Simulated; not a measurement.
Reactions of C₅H₁₁Cl₂Ga, SMILES `CC(C)(C)[CH2][Ga]([Cl])[Cl]`.

Isolated molecules relaxed with PBE0-D4/def2-TZVP; ΔE leaves out vibrations. CCSD(T)/CBS is the MP2 limit (def2-TZVPP, def2-QZVPP) plus CCSD(T) − MP2 in def2-TZVPP, frozen cores. This one scheme is used for every species. Functionals use def2-TZVPP. For Ga outer-core shells are correlated without core-valence functions, which leaves a few kJ/mol of doubt a bond. Scalar relativity is left out up to krypton. One conformer a species, not always the lowest.

| reaction | CCSD(T)/CBS(def2) (kJ/mol) |
| --- | --- |
| `CC(C)(C)[CH2][Ga]([Cl])[Cl]` + `O=C/C=C\O` → `[Cl][Ga-]1([Cl])[O]C=CC=[O+]1` + `CC(C)(C)C` | ? |
| `CC(C)(C)[CH2][Ga]([Cl])[Cl]` + `CCC(C)O` → `CCC(C)OC(C)(C)C` + `[CH3][Ga]([Cl])[Cl]` | 23 |
| `CC(C)(C)[CH2][Ga]([Cl])[Cl]` + CH₄ → `C[CH2][Ga]([Cl])[Cl]` + `CC(C)C` | 24 |
| `CC(C)(C)[CH2][Ga]([Cl])[Cl]` + NH₃ → `[NH2][Ga]([Cl])[Cl]` + `CC(C)(C)C` | -38 |
| `CC(C)(C)[CH2][Ga]([Cl])[Cl]` + `CC(C)N` → `[NH2][Ga]([Cl])[Cl]` + `CC(C)CC(C)(C)C` | -53 |

Fill in the missing values. (Estimate.)

Computed: `CC(C)(C)[CH2][Ga]([Cl])[Cl]` + `O=C/C=C\O` → `[Cl][Ga-]1([Cl])[O]C=CC=[O+]1` + `CC(C)(C)C`: -156.3 kJ/mol.

Largest T1 diagnostic: 0.018, for `O=C/C=C\O`.

Wall times of runs on species here: PBE0-D4/def2-TZVP vibrational analysis (10 runs), 1.7 s to 3.9 min each. They ran on 2 to 4 threads of various AMD EPYC, Arm Neoverse and Intel Xeon processors (where recorded), plus one NVIDIA H100 GPU for one of the runs. Some shared hosts and GPUs; development build.
